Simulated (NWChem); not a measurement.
System: C$_{5}$H$_{5}$N; SMILES C1CN=C1C#C

The following NWChem deck was run.

```
start job
memory heap 200 mb stack 900 mb global 1100 mb
geometry units angstroms noautosym nocenter noautoz
  C     -0.017611    -2.701456    -0.005896
  C     -0.071837    -1.489576    -0.001893
  C     -0.063074    -0.064390     0.000571
  N     -1.068023     0.748379    -0.000081
  C     -0.148510     1.903045     0.000134
  C      1.059370     0.937994     0.000600
  H      0.012984    -3.776023    -0.010431
  H     -0.264354     2.536740    -0.893957
  H     -0.265014     2.536482     0.894358
  H      1.696406     0.942764     0.898303
  H      1.696458     0.942013    -0.897071
end
basis spherical
  * library 6-31g*
end
dft
  xc m06-2x
  iterations 150
end
cosmo
  do_cosmo_smd true
  solvent water
end
task dft energy
```

Structure relaxed at the PBE0/def2-SVP level. Solvent: water.

Level: M06-2X/6-31G* with SMD (1 M gas to 1 M solution), gas-phase geometry.

Task: What results follow from this input? (M06-2X/6-31G* (spherical d), SMD on the gas-phase geometry.) Quantities: solvation free energy (kcal/mol); cavity-dispersion-structure term (kcal/mol); dipole in solution (D).

Result: 
```yaml
solvation free energy (kcal/mol): -9.1
cavity-dispersion-structure term (kcal/mol): -1.7
dipole in solution (D): 3.13
```
